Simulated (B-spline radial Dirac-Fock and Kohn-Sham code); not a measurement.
These are calculated numbers from a radial B-spline solver; the model is relaxed Dirac-Fock hole states (ΔSCF) with Breit and QED corrections and a finite nucleus. Correlation and solid-state effects are left out.

**Question.** An atom or ion in its tabulated ground configuration has these computed binding energies (the last is its least bound level). Which is it?

```
level  binding energy (eV)
    K              15283.1
   L2               1947.5
   L3               1887.7
   M2                330.7
   M4                191.2
   N1                100.1
 N2,3                81.64
```

**Answer.** Rb⁵⁺: Z = 37 with 32 electrons, [Ar] 3d10 4s2 4p2. The hydrogen-like estimate √(E/Ry) = 33.5 for the K level lies 3.5 below Z; the outermost level, at 81.64 eV, fixes the charge.

**Question.** Identify the element and charge state from the binding energies below (tabulated ground configuration; the least bound level is included).

| level | binding energy (eV) |
| --- | --- |
| 1s | 115606.3 |
| 3p1/2 | 5203.3 |
| 3p3/2 | 4324.3 |
| 4d3/2 | 799.5 |
| 4d5/2 | 757.0 |
| 5s | 341.7 |
| 7s | 11.20 |

**Answer.** U⁺: Z = 92 with 91 electrons, [Rn] 5f3 7s2. The hydrogen-like estimate √(E/Ry) = 92.2 for the K level lies 0.2 above Z (screening lowers it, relativity raises it); the outermost level, at 11.20 eV, fixes the charge.

**Question.** An atom or ion in its tabulated ground configuration has these computed binding energies (the last is its least bound level). Which is it?

```
level  binding energy (eV)
   L2              13690.9
   M5               2905.1
   N1               1494.5
   N2               1379.3
   N4               1093.5
   N5               1074.8
 N6,7                846.2
```

**Answer.** Ir²⁶⁺: Z = 77 with 51 electrons, [Kr] 4d10 4f5.

**Question.** An atom or ion in its tabulated ground configuration has these computed binding energies (the last is its least bound level). Which is it?

```
level  binding energy (eV)
   1s             105622.3
2p1/2              22299.2
2p3/2              19393.7
   3s               8603.9
3p1/2               8303.1
3p3/2               7577.4
   3d               7074.2
```

**Answer.** Fr⁶³⁺: Z = 87 with 24 electrons, [Ar] 3d6. The hydrogen-like estimate √(E/Ry) = 88.1 for the K level lies 1.1 above Z (screening lowers it, relativity raises it); the outermost level, at 7074.2 eV, fixes the charge.

**Question.** Identify the element and charge state from the binding energies below (tabulated ground configuration; the least bound level is included).

```
level  binding energy (eV)
    K             113302.8
   L2              21014.5
   M2               5693.4
   M4               4294.1
   M5               4126.2
   N5               1364.7
 O2,3                791.0
```

**Answer.** Pa²⁶⁺: Z = 91 with 65 electrons, [Kr] 4d10 4f14 5s2 5p3. The hydrogen-like estimate √(E/Ry) = 91.3 for the K level lies 0.3 above Z (screening lowers it, relativity raises it); the outermost level, at 791.0 eV, fixes the charge.
